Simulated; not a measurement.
All-electron atom: Sg13+ in [Rn] 5f6.75 6f0.25 (fractional occupations, a model configuration). Method: scalar-relativistic Kohn-Sham, exchange-only B88, spin-polarised, spherical densities, finite nucleus; open shells are filled with parallel spins first (spin-orbit coupling, left out, can overturn this in heavy ions); Fermi nuclear charge, rms radius 5.97 fm (estimated from 0.836 A^(1/3) + 0.57 fm); computed with a radial shooting solver on a logarithmic mesh with Libxc functionals.

X-ray form factor f0, the Fourier transform of the density (f0(0) = 93):

sin(theta)/lambda (1/angstrom)  f0 (electrons)
0.05                                    92.516
0.1                                     91.103
0.15                                    88.869
0.2                                     85.976
0.25                                    82.611
0.3                                     78.965
0.4                                     71.487
0.5                                     64.515
0.6                                     58.462
0.8                                     49.017
1                                       42.027
1.25                                    35.381
1.5                                     30.240
2                                       22.478

The calculation behind this took 0.33 s (wall time) on one thread of Arm Neoverse V2. The host was shared with other jobs.
